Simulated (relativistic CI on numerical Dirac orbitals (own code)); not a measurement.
## Fr19+: sensitivity of the levels to the model

Base calculation: Dirac-Coulomb-Breit CI, orbitals from a KLI potential per configuration, model QED, unscaled Slater integrals.

Configurations in the expansion (outside the closed core [Kr] 4d10 4f14): 5s²5p⁶, 5s²5p⁵5d, 5s5p⁶5d, 5s²5p⁵5f, 5s5p⁶5f, 5s²5p⁵5g, 5s²5p⁵6s, 5s5p⁶5g, 5s²5p⁵6p, 5p⁶5d², 5p⁵5d³, 5p⁵5d²5f, 5p⁵5d²5g, 5p⁵5d²6s. Double excitations out of closed p, d and f shells are left out; levels of such configurations are missing from the list, as are those of other unlisted configurations, and high levels can miss mixing partners. These lack a partner that the ground configuration has and come out too high: 5s²5p⁵6p.

Variants: (1) Breit term removed. Shifts of the energy above 5s²5p⁶ ¹S0, in cm⁻¹, for the lowest level and the first level of each name with at least 55 % of one term (blank where a level changes its place among those of its configuration and J or its character, or is not in the variant):

| Level | Base | Δ(1) |
| --- | --- | --- |
| 5s²5p⁶ ¹S0 | 0 | 0 |
| 5s²5p⁵5d ³P°0 | 648380 | +1368 |
| 5s²5p⁵5d ³P°1 | 666238 | +1537 |
| 5s²5p⁵5d ³F°3 | 681147 | +1497 |
| 5s²5p⁵5d ³F°4 | 722864 | +2606 |
| 5s²5p⁵5d ³D°3 | 758069 | +2534 |
| 5s²5p⁵5d ³F°2 | 1017676 | +5253 |
| 5s²5p⁵5d ¹P°1 | 1113853 | +5045 |
| 5s²5p⁵6s ³P°2 | 1469113 | +1748 |
| 5s5p⁶5d ³D1 | 1475361 | +2666 |
| 5s²5p⁵6s ¹P°1 | 1478057 | +1776 |
| 5s5p⁶5d ³D2 | 1495820 | +2911 |
| 5s5p⁶5d ³D3 | 1538894 | +3703 |
| 5s²5p⁵5f ³G4 | 1580653 | +3615 |

At this charge energies of transitions that change n are usually good to better than 1 %, and those within a shell (Δn = 0) to a few per cent.

Ionisation energy from the two ground configurations alone: base 511.762 eV; Breit term removed 512.212 eV. The NIST ASD value (theoretical) is 530 eV. The gap of more than 2 % comes from missing correlation, or from a tabulated value that is itself an estimate.

LS names give the leading component of a level, which can be under half, so a name can repeat, a term be missing and a line seem to break the LS rules.

Of two timed runs behind this, the shorter needed 2 s of wall time and the longer 2.5 s, on one thread of AMD EPYC 7R43 (Zen 3). The hosts were shared with other jobs.
